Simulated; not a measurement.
The numbers below are computed, except where a source is named.
All-electron atom: Rn65+ in [Ar] 3d3.

Code: a radial shooting solver on a logarithmic mesh with Libxc functionals. Model: non-relativistic Kohn-Sham, PBE, spin-polarised, spherical densities, point nucleus; open shells are filled with parallel spins first (spin-orbit coupling, left out, can overturn this in heavy ions); relativity is left out, which matters for an element this heavy.

Energy parts (hartree):
| part | energy |
|---|---|
| total | -17414.4495 |
| kinetic | 17413.3776 |
| electron-nucleus | -36636.1625 |
| Hartree | 2019.2425 |
| exchange-correlation | -210.9071 |

Orbitals (lengths in bohr, moments of r in powers of bohr; r(max) is where P^2 peaks):
orbital	occ.	eigenvalue (hartree)	<r^2>	<1/r>	<r>	r(max)
1s up	1	-3384.906	0.0004134	85.45	0.01759	0.01168
1s down	1	-3384.895	0.0004133	85.45	0.01759	0.01168
2s up	1	-720.0565	0.006283	20.35	0.07329	0.06310
2s down	1	-719.2130	0.006276	20.36	0.07324	0.06306
2p up	3	-702.3750	0.004618	20.35	0.06185	0.04888
2p down	3	-701.7740	0.004610	20.37	0.06180	0.04885
3s up	1	-285.6660	0.03459	8.453	0.1745	0.1659
3s down	1	-284.9891	0.03468	8.435	0.1748	0.1660
3p up	3	-278.3499	0.03122	8.411	0.1647	0.1550
3p down	3	-277.5850	0.03132	8.391	0.1649	0.1552
3d up	3	-266.2740	0.02308	8.314	0.1416	0.1198
3d down	0	-265.2232	0.02317	8.302	0.1418	0.1200

The highest occupied level is 3d up at -7245.7 eV. Summed over all electrons, <r^2> = 0.3672 bohr^2, which gives a Langevin (diamagnetic) susceptibility term of -0.291 x 10^-6 cm^3/mol. Virial ratio -V/T = 2.00006. The density falls to 0.001 e/bohr^3 at r = 0.53 bohr.

Cost: the run behind this needed 0.1 s of wall time on one thread (processor not recorded).
